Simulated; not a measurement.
Ra II, 87 electrons, occupied as [Rn] 7s1 (the NIST ground configuration). Method: Dirac Kohn-Sham, XLYP, spin-unpolarised, spherical densities, finite nucleus; Fermi nuclear charge, rms radius 5.7211 fm; computed with a radial shooting solver on a logarithmic mesh with Libxc functionals.

Radial electron density D(r) = 4 pi r^2 rho(r):

| r (bohr) | D(r) (e/bohr) |
|---|---|
| 0.002045 | 45.39 |
| 0.0024 | 54.51 |
| 0.002816 | 64.75 |
| 0.003305 | 75.95 |
| 0.003879 | 87.77 |
| 0.004552 | 99.70 |
| 0.005341 | 111.0 |
| 0.006268 | 120.9 |
| 0.007356 | 128.4 |
| 0.008632 | 132.7 |
| 0.01013 | 133.2 |
| 0.01189 | 130.3 |
| 0.01395 | 125.1 |
| 0.01637 | 119.9 |
| 0.01921 | 117.4 |
| 0.02254 | 120.4 |
| 0.02646 | 130.1 |
| 0.03105 | 144.6 |
| 0.03643 | 159.4 |
| 0.04275 | 167.9 |
| 0.05017 | 165.7 |
| 0.05888 | 153.7 |
| 0.0691 | 139.9 |
| 0.08108 | 135.0 |
| 0.09592 | 144.1 |
| 0.1126 | 158.0 |
| 0.1321 | 160.4 |
| 0.155 | 142.5 |
| 0.1819 | 114.4 |
| 0.2135 | 97.21 |
| 0.2505 | 100.8 |
| 0.294 | 112.1 |
| 0.345 | 109.7 |
| 0.4048 | 88.13 |
| 0.4751 | 60.79 |
| 0.5575 | 42.64 |
| 0.6542 | 35.58 |
| 0.7678 | 31.93 |
| 0.901 | 26.03 |
| 1.057 | 18.66 |
| 1.241 | 12.78 |
| 1.456 | 9.316 |
| 1.709 | 7.198 |
| 2.005 | 5.323 |
| 2.353 | 3.492 |
| 2.761 | 2.020 |
| 3.24 | 1.094 |
| 3.803 | 0.6116 |
| 4.463 | 0.3627 |
| 5.237 | 0.2069 |
| 6.146 | 0.1005 |
| 7.212 | 0.03846 |
| 8.463 | 0.01080 |
| 9.932 | 0.002038 |
| 11.65 | 0.0002507 |

D(r) has 4 maxima, at r = 0.00958, 0.0449, 0.125, 0.313 bohr, and minima at 0.0192, 0.0792, 0.224 bohr, inside which lie 2.05, 10.93, 30.15 electrons.

The run behind this took 0.26 s of wall time on one thread (processor not recorded).
